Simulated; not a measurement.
Q: Calculated with a radial shooting solver on a logarithmic mesh with Libxc functionals: scalar-relativistic Kohn-Sham, LB94 model potential, spin-unpolarised, spherical densities, finite nucleus; Fermi nuclear charge, rms radius of each element as measured or else 0.836 A^(1/3) + 0.57 fm. Response by self-consistent Sternheimer equations with the Hartree and adiabatic LDA kernel, the relativistic mass of each level held fixed and spin-orbit coupling left out. For heavy and open-shell atoms this level of theory can miss by tens of per cent. Rank Te2+, F, Rn2+, Lu, Lr, Re+, Bk, Ru3+, U, Yb3+ (NIST ground configurations) by static dipole polarisability, largest first.

A: Lr 143.0, U 114.9, Bk 91.00, Lu 87.48, Re+ 25.93, Rn2+ 14.87, Te2+ 13.67, Ru3+ 5.112, Yb3+ 4.470, F 3.546 bohr^3.

Timing: 10 timed runs behind this took 0.15 to 1.2 s of wall time each (median 0.86 s), on one thread (processor not recorded).
